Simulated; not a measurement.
Results of a calculation; reference values are marked as such.
Fr XII, 76 electrons, occupied as [Xe] 4f14 5d8 (the NIST ground configuration).

Level of theory: scalar-relativistic Kohn-Sham, r2SCAN, spin-polarised, spherical densities, finite nucleus; open shells are filled with parallel spins first (spin-orbit coupling, left out, can overturn this in heavy ions); meta-GGA in the generalised Kohn-Sham scheme; Fermi nuclear charge, rms radius 5.6951 fm (a radial shooting solver on a logarithmic mesh with Libxc functionals).

Energy parts (hartree):
part                       energy
total                 -24217.8701
kinetic                27863.9348
electron-nucleus      -60338.4430
Hartree                 8679.1102
exchange-correlation    -422.4722

Orbitals (lengths in bohr, moments of r in powers of bohr; r(90%) holds 90 % of the orbital's charge):
orbital  occ.  eigenvalue (hartree)  r(90%)
1s down     1             -3733.798  0.0273
1s up       1             -3733.798  0.0273
2s up       1             -689.4932  0.0970
2s down     1             -689.4735  0.0970
2p up       3             -583.9327  0.0935
2p down     3             -583.9166  0.0935
3s up       1             -175.2913   0.235
3s down     1             -175.2876   0.235
3p up       3             -145.4219   0.244
3p down     3             -145.4167   0.244
3d up       5             -117.1595   0.230
3d down     5             -117.1469   0.230
4s up       1             -47.41040   0.500
4s down     1             -47.39573   0.500
4p up       3             -37.58633   0.541
4p down     3             -37.57439   0.541
4d up       5             -26.87711   0.579
4d down     5             -26.86217   0.579
4f up       7             -15.27369   0.618
4f down     7             -15.25523   0.617
5s up       1             -14.34242    1.05
5s down     1             -14.25969    1.05
5p up       3             -11.38066    1.18
5p down     3             -11.28414    1.18
5d up       5              -7.98914    1.39
5d down     3              -7.88721    1.39

The highest occupied level is 5d down at -214.62 eV. Summed over all electrons, <r^2> = 20.30 bohr^2, which gives a Langevin (diamagnetic) susceptibility term of -16.1 x 10^-6 cm^3/mol. The density falls to 0.001 e/bohr^3 at r = 2.23 bohr. The electron density at the nucleus is 4.456e+06 e/bohr^3 (large components only). For comparison, the ionisation energy in NIST's Atomic Spectra Database is 222 eV (theoretical). In exact Kohn-Sham theory the highest level is minus the ionisation energy, but local and semilocal functionals leave it too shallow, through self-interaction and a potential that decays too fast; potentials with the right tail come closer.

The run behind this took 0.2 s on one thread (processor not recorded).
